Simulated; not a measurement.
Consider the redistribution: `F[SiH2][CH2][SnH2][F]` + `O[SiH3]` → `[OH][SnH2][F]` + `F[SiH2]C[SiH3]`.

Computed with an electronic-structure code on PBE0-D4/def2-TZVP structures; ΔE is electronic, products minus reactants. CBS: MP2 limit from def2 TZ/QZ plus the TZ coupled-cluster correction, frozen cores. DFT in def2-TZVPP. B3LYP here is the variant with VWN-RPA as its local correlation; programs differ in this. def2 core potentials past Kr. For Sn outer-core shells are correlated without core-valence functions, which leaves a few kJ/mol of doubt a bond. One conformer a species, not always the lowest.

```
             level  ΔE (eV)
         r2SCAN-D4     0.50
          B3LYP-D4     0.53
            r2SCAN     0.50
              PBE0     0.50
   CCSD/def2-TZVPP     0.60
    MP2/def2-QZVPP     0.61
SCS-MP2/def2-QZVPP     0.59
      HF/CBS(def2)     0.60
```

(1) What does CCSD(T)/CBS give? (Estimate.)

Largest T1 diagnostic among the species: 0.014.

## Answers

(1) The calculation gave: +0.58 eV. The listed levels differ from it by -0.08, -0.05, -0.08, -0.08, 0.02, 0.03, 0.01, 0.02 eV.

From PBE to PBE0 (25 % exact exchange), in def2-TZVPP and without D4, ΔE moves by +0.06 eV.

CCSD(T)/CBS has its own doubt, a few kJ/mol and more with outer-core shells, so smaller differences from it don't rank the levels.

Wall-clock times of runs on species here (6 to 11 atoms): PBE0-D4/def2-TZVPP single point (4 runs), 1 to 6 s each on 2 to 4 threads; PBE0-D4/def2-TZVP vibrational analysis (2 runs), 22 to 45 s each on 2 threads. They ran on AMD EPYC 7R13 or Arm Neoverse V2 (where recorded). Some hosts were shared, so the times are rough. The program was a development build.
